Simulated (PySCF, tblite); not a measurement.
Isomers of CH8OSSi2. Computed with GFN2-xTB (tblite): harmonic, unscaled wavenumbers at the GFN2-xTB geometry, gas phase. This tight-binding method is rough: wavenumbers can miss measured ones by several per cent, in bad cases by 10 to 20. Modes of hydrogen on silicon and sulfur can be 10 to 20 % off. One conformer each.

Electronic energies: PBE0/pcSseg-1 single points on the GFN2-xTB geometries (PySCF, gas phase).

```
           SMILES  electronic energy, lowest = 0 (kcal/mol)
C[Si@H](O)S[SiH3]                                       0.0
C[Si@H](O)[SiH2]S                                      18.2
  [SiH3]CO[SiH2]S                                      44.1
```

Q: How do GFN2-xTB zero-point energies change the relative energies?

A: 
```json
{"SMILES": "C[Si@H](O)S[SiH3]", "ZPE (kcal/mol)": "53.4", "of it from modes above 1550 cm⁻¹": "31.5", "electronic (kcal/mol)": "0.0", "with ZPE, lowest = 0 (kcal/mol)": "0.0", "lowest mode (cm⁻¹)": "32", "rings": "0"}
{"SMILES": "C[Si@H](O)[SiH2]S", "ZPE (kcal/mol)": "52.7", "of it from modes above 1550 cm⁻¹": "31.2", "electronic (kcal/mol)": "18.2", "with ZPE, lowest = 0 (kcal/mol)": "17.5", "lowest mode (cm⁻¹)": "30", "rings": "0"}
{"SMILES": "[SiH3]CO[SiH2]S", "ZPE (kcal/mol)": "50.6", "of it from modes above 1550 cm⁻¹": "28.3", "electronic (kcal/mol)": "44.1", "with ZPE, lowest = 0 (kcal/mol)": "41.3", "lowest mode (cm⁻¹)": "26", "rings": "0"}
```

The zero-point energies span 2.8 kcal/mol, from `[SiH3]CO[SiH2]S` to `C[Si@H](O)S[SiH3]`. The order is unchanged.

Q: And how do the electronic energies of GFN2-xTB itself compare?

A: `C[Si@H](O)S[SiH3]` 0.0; `C[Si@H](O)[SiH2]S` 24.0; `[SiH3]CO[SiH2]S` 18.1 kcal/mol, lowest = 0. Against the energies above, taken from the same isomer `C[Si@H](O)S[SiH3]`, the largest difference is 26.0 kcal/mol.

Q: What do entropy and thermal enthalpy add at 298.15 K and 1 bar (rigid rotor, harmonic oscillator, one conformer each)?

A: 
```csv
SMILES,point group,symmetry number,S (cal/(mol K)),H − H(0) (kcal/mol),ZPE + H − H(0) − TS (kcal/mol)
C[Si@H](O)S[SiH3],C1,1,98.4,6.80,30.9
C[Si@H](O)[SiH2]S,C1,1,98.5,6.86,30.2
[SiH3]CO[SiH2]S,C1,1,98.1,6.57,27.9
```

Wall time of the runs with 13 atoms in the input: PBE0/pcSseg-1 NMR shielding in PySCF (3 runs), 26 to 29 s each. They ran on one thread of Arm Neoverse N1 or Arm Neoverse V1. Each time covers all that its run computed. The hosts were shared with other jobs, which can slow a run.
